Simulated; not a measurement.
All-electron atom: Au4+ in [Xe] 4f14 5d6 6d1 (not the ground configuration). All-electron calculation, scalar-relativistic Kohn-Sham, PBEsol, spin-polarised, spherical densities, finite nucleus; open shells are filled with parallel spins first (spin-orbit coupling, left out, can overturn this in heavy ions); Fermi nuclear charge, rms radius 5.4371 fm. Program: a radial shooting solver on a logarithmic mesh with Libxc functionals.

X-ray form factor f0, the Fourier transform of the density (f0(0) = 75):

sin(theta)/lambda (1/angstrom),f0 (electrons)
0.05,74.235
0.1,72.205
0.15,69.430
0.2,66.275
0.25,62.918
0.3,59.480
0.4,52.851
0.5,47.064
0.6,42.205
0.8,34.486
1,28.464
1.25,22.774
1.5,18.912
2,14.700

The run behind this took 0.32 s of wall time on one thread (processor not recorded).
